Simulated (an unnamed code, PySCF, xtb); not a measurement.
Reaction R1 + R2 → P1, each structure at its B3LYP-D3(BJ)/def2-TZVP stationary point, reached from a drawn start (curvature not checked).
R1, H2O (SMILES O) (charge 0, multiplicity 1, Z-matrix in Å and degrees):
```
O
H 1 0.9627
H 1 0.9627 2 105.24
```
R2, ClCuH4O2 (SMILES O.O.[Cl][Cu]) (charge 0, multiplicity 1):
```xyz
8

Cl    -2.775    -0.162     0.809
Cu    -1.373     0.077    -0.742
O      0.432     0.205    -1.529
H      0.911     0.098    -0.672
H      0.699     1.046    -1.917
O      0.895    -0.168     1.126
H     -0.039    -0.128     1.397
H      1.251    -0.967     1.529
```
P1, ClCuH6O3 (SMILES O.O.O.[Cl][Cu]) (charge 0, multiplicity 1):
```xyz
11

Cl    -3.46169     0.60235     0.17170
Cu    -1.59192    -0.30545    -0.08747
O      0.21697    -0.97166    -0.27750
H      0.64782    -0.82792     0.59257
H      0.64790    -0.39012    -0.94040
O      0.82125    -0.35328     2.31949
H      0.03004     0.15017     2.55042
H      0.92020    -1.02276     3.00552
O      0.82077     0.92517    -2.15608
H      0.91936     0.71896    -3.09223
H      0.02951     1.47456    -2.08602
```

P less R. No zero-point or thermal terms; no spin–orbit coupling. One arrangement of each flexible species, with no search for the lowest. No counterpoise correction.

Programs: unnamed code (Gaussian orbitals); PySCF for the D3/D4 terms; xtb for the GFN methods. Each number belongs to the level named beside it.

Question: One of these levels gives -411.8 meV for the reaction energy. Which?
A. revPBE-D3(BJ)/def2-TZVPPD
B. GFN1-xTB
C. r2SCAN-D3(BJ)/def2-TZVPPD

Answer: A, revPBE-D3(BJ)/def2-TZVPPD. The others give -314.7 (GFN1-xTB), -451.3 (r2SCAN-D3(BJ)/def2-TZVPPD)

The unnamed code is a program for electronic structure.
